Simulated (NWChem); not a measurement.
```csv
,SMILES,formula,geometry optimised at
A,[PH2][Ga]([PH2])[OH],GaP2H5O,PBE0/def2-SVP
B,[AlH]([OH])[O]C,CH5AlO2,PBE0/def2-SVP
C,B([SeH])OC,CH5BOSe,PBE-D3(BJ)/def2-SVP
D,F[SiH](C(=O)C)F,C2H4F2OSi,PBE0/def2-SVP
```

**Question.** Rank by dipole moment, lowest first, as NWChem gives it at B3LYP/6-311G**. Flexible species stand in one conformer each, which need not be the lowest.

**Answer.** D (1.09 D), B (1.51 D), A (1.80 D), C (2.22 D)
